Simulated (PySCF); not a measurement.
PySCF job for Cl2H4OSi2, SMILES O([SiH3])[SiH](Cl)Cl, PBE/def2-TZVP. Geometry optimised at ωB97X-D3(BJ)/def2-SVP. The values are those of a single conformer.

```python
import numpy as np
from pyscf import gto, scf, dft, lo
from pyscf.data import radii
from pyscf.prop.polarizability import rks as pol

mol = gto.M(
    atom='''
    Si   -2.25512562   -0.61371741    0.35325836
    O    -0.83534470   -0.01462667    1.01763495
    Si    0.63425258    0.42154841    0.45818426
    Cl    0.38655760    1.48255504   -1.28189398
    Cl    1.73174729   -1.25138808    0.01943759
    H    -1.92872992   -1.45248293   -0.83275766
    H    -3.12476506    0.52207605   -0.05242970
    H    -2.92933348   -1.43042626    1.39391495
    H     1.34662526    1.23837443    1.45175491
    ''',
    basis='def2-TZVP',
    charge=0,
    spin=0,
    max_memory=1600,
    verbose=4,
)
mf = dft.RKS(mol, xc='pbe').density_fit(auxbasis='def2-universal-jkfit')
mf.grids.level = 3
mf.conv_tol = 1e-10
mf.max_cycle = 100
mf.kernel()
mf.analyze()

# [left out here: the lines that compute and print the populations, bond orders and multipoles]
```

Output:

```
PySCF version 2.14.0

[INPUT] verbose = 4
[INPUT] num. atoms = 9
[INPUT] num. electrons = 74
[INPUT] charge = 0
[INPUT] spin (= nelec alpha-beta = 2S) = 0
[INPUT] symmetry False subgroup None
[INPUT] Mole.unit = angstrom
[INPUT] Symbol           X                Y                Z      unit          X                Y                Z       unit  Magmom
[INPUT]  1 Si    -2.255125620000  -0.613717410000   0.353258360000 AA   -4.261569798290  -1.159757822777   0.667561551613 Bohr   0.0
[INPUT]  2 O     -0.835344700000  -0.014626670000   1.017634950000 AA   -1.578572702607  -0.027640400414   1.923051350285 Bohr   0.0
[INPUT]  3 Si     0.634252580000   0.421548410000   0.458184260000 AA    1.198563669999   0.796611043146   0.865842765987 Bohr   0.0
[INPUT]  4 Cl     0.386557600000   1.482555040000  -1.281893980000 AA    0.730487995369   2.801622990194  -2.422428542929 Bohr   0.0
[INPUT]  5 Cl     1.731747290000  -1.251388080000   0.019437590000 AA    3.272528095058  -2.364780746745   0.036731721622 Bohr   0.0
[INPUT]  6 H     -1.928729920000  -1.452482930000  -0.832757660000 AA   -3.644771317054  -2.744794938306  -1.573683905534 Bohr   0.0
[INPUT]  7 H     -3.124765060000   0.522076050000  -0.052429700000 AA   -5.904950167010   0.986580750695  -0.099077773793 Bohr   0.0
[INPUT]  8 H     -2.929333480000  -1.430426260000   1.393914950000 AA   -5.535638004719  -2.703113872786   2.634117496437 Bohr   0.0
[INPUT]  9 H      1.346625260000   1.238374430000   1.451754910000 AA    2.544752933821   2.340188512364   2.743419179893 Bohr   0.0

nuclear repulsion = 440.768130935183
number of shells = 79
number of NR pGTOs = 330
number of NR cGTOs = 203
basis = def2-TZVP
ecp = {}


[settings echo left out]
init E= -1576.79851267445
  HOMO = -0.338600543161435  LUMO = -0.0697364930060063  gap/eV = 7.31616
cycle= 1 E= -1576.37765217492  delta_E= 0.421  |g|= 0.914  |ddm|= 2.48
  HOMO = -0.142376967126453  LUMO = -0.0176472304124405  gap/eV = 3.39407
[...]
MO #150 energy= 2.12950730148841   occ= 0
MO #151 energy= 2.15792102210184   occ= 0
MO #152 energy= 2.16912254656666   occ= 0
MO #153 energy= 2.19019294805935   occ= 0
MO #154 energy= 2.19408316977466   occ= 0
MO #155 energy= 2.21231616069572   occ= 0
MO #156 energy= 2.2438753433502    occ= 0
MO #157 energy= 2.27483335879154   occ= 0
MO #158 energy= 2.29164309935588   occ= 0
MO #159 energy= 2.31554911510107   occ= 0
MO #160 energy= 2.37834479228771   occ= 0
MO #161 energy= 2.4508683067134    occ= 0
MO #162 energy= 2.47209977667833   occ= 0
MO #163 energy= 2.49356729524576   occ= 0
MO #164 energy= 2.52042364325854   occ= 0
MO #165 energy= 2.57691896688564   occ= 0
MO #166 energy= 2.59538891468054   occ= 0
MO #167 energy= 2.70719149638012   occ= 0
MO #168 energy= 2.75273373145452   occ= 0
MO #169 energy= 2.76895838860437   occ= 0
MO #170 energy= 2.81432425366069   occ= 0
MO #171 energy= 2.83581381173643   occ= 0
MO #172 energy= 2.86980443161163   occ= 0
MO #173 energy= 3.28751339986574   occ= 0
MO #174 energy= 3.36751059278462   occ= 0
MO #175 energy= 5.00035625400685   occ= 0
MO #176 energy= 5.00572673765471   occ= 0
MO #177 energy= 5.05814001299818   occ= 0
MO #178 energy= 5.07375087524424   occ= 0
MO #179 energy= 5.14749014521744   occ= 0
MO #180 energy= 5.15837382126972   occ= 0
MO #181 energy= 5.22680099414207   occ= 0
MO #182 energy= 6.0157031803811    occ= 0
MO #183 energy= 6.01688080893916   occ= 0
MO #184 energy= 6.07753742388016   occ= 0
MO #185 energy= 6.13171572831935   occ= 0
MO #186 energy= 6.28085020635127   occ= 0
MO #187 energy= 6.30576810412427   occ= 0
MO #188 energy= 6.34852754696384   occ= 0
MO #189 energy= 6.48455845989239   occ= 0
MO #190 energy= 6.52275697625855   occ= 0
MO #191 energy= 6.69658881435975   occ= 0
MO #192 energy= 6.85935243155589   occ= 0
MO #193 energy= 10.4944621285507   occ= 0
MO #194 energy= 10.5386354838587   occ= 0
MO #195 energy= 10.5429452697318   occ= 0
MO #196 energy= 10.5493904140915   occ= 0
MO #197 energy= 10.5805861663931   occ= 0
MO #198 energy= 10.8822740777608   occ= 0
MO #199 energy= 10.8944956390311   occ= 0
MO #200 energy= 11.3867233279323   occ= 0
MO #201 energy= 24.5710876830085   occ= 0
MO #202 energy= 24.8519303973684   occ= 0
MO #203 energy= 43.2326067795248   occ= 0
 ** Mulliken pop on meta-lowdin orthogonal AOs  **
 ** Mulliken pop  **
pop of  0 Si 1s           1.99998
pop of  0 Si 2s           1.99956
pop of  0 Si 3s           1.05442
pop of  0 Si 4s           0.00476
pop of  0 Si 5s           0.00033
pop of  0 Si 2px          1.99978
pop of  0 Si 2py          1.99979
pop of  0 Si 2pz          1.99979
pop of  0 Si 3px          0.57331
pop of  0 Si 3py          0.80204
pop of  0 Si 3pz          0.79185
pop of  0 Si 4px          0.00876
pop of  0 Si 4py          0.01078
pop of  0 Si 4pz          0.01125
pop of  0 Si 5px          0.00138
pop of  0 Si 5py          0.00073
pop of  0 Si 5pz          0.00086
pop of  0 Si 6px          0.00016
pop of  0 Si 6py          0.00009
pop of  0 Si 6pz          0.00009
pop of  0 Si 3dxy         0.01092
pop of  0 Si 3dyz         0.00891
pop of  0 Si 3dz^2        0.00587
pop of  0 Si 3dxz         0.00828
pop of  0 Si 3dx2-y2      0.00775
pop of  0 Si 4dxy         0.00243
pop of  0 Si 4dyz         0.00235
pop of  0 Si 4dz^2        0.00105
pop of  0 Si 4dxz         0.00205
pop of  0 Si 4dx2-y2      0.00079
pop of  0 Si 4f-3         0.00040
pop of  0 Si 4f-2         0.00083
pop of  0 Si 4f-1         0.00060
pop of  0 Si 4f+0         0.00014
pop of  0 Si 4f+1         0.00010
pop of  0 Si 4f+2         0.00021
pop of  0 Si 4f+3         0.00035
pop of  1 O 1s            1.99993
pop of  1 O 2s            1.62936
pop of  1 O 3s            0.00156
pop of  1 O 4s            0.00111
pop of  1 O 5s            0.00014
pop of  1 O 2px           1.56219
pop of  1 O 2py           1.78140
pop of  1 O 2pz           1.78136
pop of  1 O 3px           0.00169
pop of  1 O 3py           0.00474
pop of  1 O 3pz           0.00475
pop of  1 O 4px           0.00221
pop of  1 O 4py           0.00070
pop of  1 O 4pz           0.00084
pop of  1 O 3dxy          0.00106
pop of  1 O 3dyz          0.00174
pop of  1 O 3dz^2         0.00199
pop of  1 O 3dxz          0.00246
pop of  1 O 3dx2-y2       0.00141
pop of  1 O 4dxy          0.00021
pop of  1 O 4dyz          0.00027
pop of  1 O 4dz^2         0.00029
pop of  1 O 4dxz          0.00036
pop of  1 O 4dx2-y2       0.00025
pop of  1 O 4f-3          0.00044
pop of  1 O 4f-2          0.00016
pop of  1 O 4f-1          0.00003
pop of  1 O 4f+0          0.00013
pop of  1 O 4f+1          0.00014
pop of  1 O 4f+2          0.00023
pop of  1 O 4f+3          0.00041
pop of  2 Si 1s           1.99998
pop of  2 Si 2s           1.99958
pop of  2 Si 3s           0.95401
pop of  2 Si 4s           0.00865
pop of  2 Si 5s           0.00040
pop of  2 Si 2px          1.99981
pop of  2 Si 2py          1.99980
pop of  2 Si 2pz          1.99980
pop of  2 Si 3px          0.59204
pop of  2 Si 3py          0.64817
pop of  2 Si 3pz          0.66959
pop of  2 Si 4px          0.01054
pop of  2 Si 4py          0.01514
pop of  2 Si 4pz          0.01525
pop of  2 Si 5px          0.00205
pop of  2 Si 5py          0.00081
pop of  2 Si 5pz          0.00108
pop of  2 Si 6px          0.00023
pop of  2 Si 6py          0.00008
pop of  2 Si 6pz          0.00008
pop of  2 Si 3dxy         0.01507
pop of  2 Si 3dyz         0.01364
pop of  2 Si 3dz^2        0.01285
pop of  2 Si 3dxz         0.01536
pop of  2 Si 3dx2-y2      0.01410
pop of  2 Si 4dxy         0.00384
pop of  2 Si 4dyz         0.00392
pop of  2 Si 4dz^2        0.00224
pop of  2 Si 4dxz         0.00321
pop of  2 Si 4dx2-y2      0.00206
pop of  2 Si 4f-3         0.00074
pop of  2 Si 4f-2         0.00144
pop of  2 Si 4f-1         0.00143
pop of  2 Si 4f+0         0.00059
pop of  2 Si 4f+1         0.00044
pop of  2 Si 4f+2         0.00074
pop of  2 Si 4f+3         0.00108
pop of  3 Cl 1s           1.99999
pop of  3 Cl 2s           1.99963
pop of  3 Cl 3s           1.86344
pop of  3 Cl 4s           0.00177
pop of  3 Cl 5s           0.00022
pop of  3 Cl 2px          1.99989
pop of  3 Cl 2py          1.99989
pop of  3 Cl 2pz          1.99988
pop of  3 Cl 3px          1.90219
pop of  3 Cl 3py          1.81893
pop of  3 Cl 3pz          1.65641
pop of  3 Cl 4px          0.00115
pop of  3 Cl 4py          0.00174
pop of  3 Cl 4pz          0.00216
pop of  3 Cl 5px          0.00017
pop of  3 Cl 5py          0.00029
pop of  3 Cl 5pz          0.00059
pop of  3 Cl 6px          0.00010
pop of  3 Cl 6py          0.00012
pop of  3 Cl 6pz          0.00012
pop of  3 Cl 3dxy         0.00157
pop of  3 Cl 3dyz         0.00801
pop of  3 Cl 3dz^2        0.00661
pop of  3 Cl 3dxz         0.00347
pop of  3 Cl 3dx2-y2      0.00149
pop of  3 Cl 4dxy         0.00018
pop of  3 Cl 4dyz         0.00046
pop of  3 Cl 4dz^2        0.00052
pop of  3 Cl 4dxz         0.00038
pop of  3 Cl 4dx2-y2      0.00017
pop of  3 Cl 4f-3         0.00004
pop of  3 Cl 4f-2         0.00025
pop of  3 Cl 4f-1         0.00073
pop of  3 Cl 4f+0         0.00034
pop of  3 Cl 4f+1         0.00021
pop of  3 Cl 4f+2         0.00030
pop of  3 Cl 4f+3         0.00004
pop of  4 Cl 1s           1.99999
pop of  4 Cl 2s           1.99963
pop of  4 Cl 3s           1.86214
pop of  4 Cl 4s           0.00184
pop of  4 Cl 5s           0.00022
pop of  4 Cl 2px          1.99989
pop of  4 Cl 2py          1.99988
pop of  4 Cl 2pz          1.99989
pop of  4 Cl 3px          1.81074
pop of  4 Cl 3py          1.66465
pop of  4 Cl 3pz          1.89791
pop of  4 Cl 4px          0.00161
pop of  4 Cl 4py          0.00215
pop of  4 Cl 4pz          0.00152
pop of  4 Cl 5px          0.00032
pop of  4 Cl 5py          0.00055
pop of  4 Cl 5pz          0.00019
pop of  4 Cl 6px          0.00011
pop of  4 Cl 6py          0.00012
pop of  4 Cl 6pz          0.00012
pop of  4 Cl 3dxy         0.00797
pop of  4 Cl 3dyz         0.00376
pop of  4 Cl 3dz^2        0.00298
pop of  4 Cl 3dxz         0.00184
pop of  4 Cl 3dx2-y2      0.00481
pop of  4 Cl 4dxy         0.00045
pop of  4 Cl 4dyz         0.00036
pop of  4 Cl 4dz^2        0.00020
pop of  4 Cl 4dxz         0.00020
pop of  4 Cl 4dx2-y2      0.00051
pop of  4 Cl 4f-3         0.00033
pop of  4 Cl 4f-2         0.00031
pop of  4 Cl 4f-1         0.00026
pop of  4 Cl 4f+0         0.00018
pop of  4 Cl 4f+1         0.00012
pop of  4 Cl 4f+2         0.00012
pop of  4 Cl 4f+3         0.00064
pop of  5 H 1s            1.08325
pop of  5 H 2s            0.00383
pop of  5 H 3s            0.00090
pop of  5 H 2px           0.00047
pop of  5 H 2py           0.00123
pop of  5 H 2pz           0.00249
pop of  6 H 1s            1.08116
pop of  6 H 2s            0.00382
pop of  6 H 3s            0.00084
pop of  6 H 2px           0.00125
pop of  6 H 2py           0.00268
pop of  6 H 2pz           0.00030
pop of  7 H 1s            1.07544
pop of  7 H 2s            0.00395
pop of  7 H 3s            0.00068
pop of  7 H 2px           0.00077
pop of  7 H 2py           0.00117
pop of  7 H 2pz           0.00219
pop of  8 H 1s            1.07300
pop of  8 H 2s            0.00557
pop of  8 H 3s            0.00133
pop of  8 H 2px           0.00141
pop of  8 H 2py           0.00171
pop of  8 H 2pz           0.00235
 [note: PySCF takes these on meta-Lowdin orbitals]
 ** Mulliken atomic charges  **
charge of    0Si =      0.68726
charge of    1O =     -0.78356
charge of    2Si =      0.99015
charge of    3Cl =     -0.27350
charge of    4Cl =     -0.26855
charge of    5H =     -0.09217
charge of    6H =     -0.09005
charge of    7H =     -0.08419
charge of    8H =     -0.08538
Dipole moment(X, Y, Z, Debye): -0.79492,  0.05619,  0.57045
Mulliken charges [ 0.2619 -0.315   0.5057 -0.1973 -0.1929 -0.0176 -0.0218 -0.0203 -0.0027] spin [0. 0. 0. 0. 0. 0. 0. 0. 0.]
lowdin charges [ 0.158   0.0063 -0.5438  0.2589  0.2613 -0.035  -0.0379 -0.0369 -0.0309] spin [0. 0. 0. 0. 0. 0. 0. 0. 0.]
meta_lowdin charges [ 0.6873 -0.7836  0.9902 -0.2735 -0.2686 -0.0922 -0.09   -0.0842 -0.0854] spin [0. 0. 0. 0. 0. 0. 0. 0. 0.]
IAO charges [ 0.8135 -0.8436  1.1062 -0.2985 -0.2951 -0.1248 -0.1231 -0.1162 -0.1185] spin [0. 0. 0. 0. 0. 0. 0. 0. 0.]
bond order Si1-O2: Mayer 1.089, Wiberg (Lowdin) 1.511
bond order Si1-Si3: Mayer 0.075, Wiberg (Lowdin) 0.220
bond order O2-Si3: Mayer 1.257, Wiberg (Lowdin) 1.656
bond order Si3-Cl4: Mayer 1.189, Wiberg (Lowdin) 1.856
bond order Si3-Cl5: Mayer 1.210, Wiberg (Lowdin) 1.879
bond order Si1-H6: Mayer 0.938, Wiberg (Lowdin) 0.962
bond order Si1-H7: Mayer 0.938, Wiberg (Lowdin) 0.968
bond order Si1-H8: Mayer 0.941, Wiberg (Lowdin) 0.969
bond order Si3-H9: Mayer 0.919, Wiberg (Lowdin) 0.923
dipole / D [-0.7949  0.0562  0.5704] traceless quadrupole (Buckingham) / D A [[ 2.3054  2.3949  1.4635]
 [ 2.3949 -0.9723  1.4838]
 [ 1.4635  1.4838 -1.3331]]
ESP charges [ 0.2687 -0.136   0.0097 -0.0542 -0.0489 -0.0389 -0.0389 -0.0408  0.0793]
Isotropic polarizability 75.7760221597
Polarizability anisotropy 9.01973962006
 [note: both in bohr^3. This anisotropy uses only the diagonal elements in the input frame (xx 80.66, yy 76.37, zz 70.30). It leaves out xy -2.30, xz -1.68 and yz -4.90, so the true, rotation-invariant anisotropy is larger]
```

The run converged.

Cost: around 100 core-seconds (rough).
